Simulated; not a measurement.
Species: Po2+. Configuration: [Xe] 4f14 5d9 6s2 6p3 (not the ground configuration). Calculated with a radial shooting solver on a logarithmic mesh with Libxc functionals: scalar-relativistic Kohn-Sham, MS2 meta-GGA, spin-polarised, spherical densities, finite nucleus; open shells are filled with parallel spins first (spin-orbit coupling, left out, can overturn this in heavy ions); meta-GGA in the generalised Kohn-Sham scheme; Fermi nuclear charge, rms radius 5.5628 fm.

Local quantities along the radius. ELF = 1/(1 + alpha^2) is the electron localisation function; alpha = (tau - tau_W)/tau_unif compares the Pauli kinetic energy density with that of the uniform gas (summed over spins). tau is taken from the large components.

r (bohr),ELF,alpha
0.001263,0.999,0.02406
0.001471,0.999,0.02567
0.001698,0.999,0.02758
0.001977,0.999,0.03010
0.002302,0.999,0.03331
0.00268,0.999,0.03746
0.003119,0.998,0.04288
0.003603,0.998,0.04965
0.004194,0.997,0.05925
0.004883,0.995,0.07254
0.005684,0.992,0.09138
0.006564,0.986,0.1171
0.007642,0.976,0.1572
0.008897,0.954,0.2184
0.01036,0.910,0.3137
0.01206,0.824,0.4614
0.01392,0.691,0.6683
0.01621,0.521,0.9586
0.01887,0.388,1.256
0.02197,0.334,1.412
0.02537,0.362,1.328
0.02954,0.466,1.071
0.03439,0.603,0.8114
0.04003,0.707,0.6443
0.0466,0.743,0.5875
0.05382,0.708,0.6420
0.06266,0.586,0.8404
0.07294,0.424,1.165
0.08492,0.348,1.369
0.09807,0.409,1.202
0.1142,0.569,0.8701
0.1329,0.693,0.6658
0.1547,0.701,0.6533
0.1801,0.559,0.8879
0.208,0.351,1.360
0.2422,0.299,1.530
0.2819,0.472,1.057
0.3282,0.666,0.7082
0.3791,0.719,0.6253
0.4413,0.650,0.7341
0.5137,0.468,1.067
0.598,0.324,1.444
0.6962,0.376,1.289
0.8041,0.552,0.9009
0.9361,0.656,0.7238
1.09,0.609,0.8019
1.269,0.475,1.051
1.465,0.379,1.280
1.706,0.397,1.232
1.986,0.544,0.9163
2.312,0.708,0.6430
2.691,0.753,0.5727
3.108,0.692,0.6669
3.618,0.505,0.9905
4.212,0.242,1.771
4.903,0.063,3.868
5.663,0.010,9.902
6.592,0.001,33.93

On this mesh the ELF has minima near r = 0.022, 0.085, 0.24, 0.60, 1.5 bohr, which separate the shells, and maxima near 0.047 (0.74), 0.15 (0.70), 0.38 (0.72), 0.94 (0.66), 2.7 (0.75).

Cost: the run behind this took 0.23 s (wall time) on one thread of Arm Neoverse V2. The host was shared with other jobs.
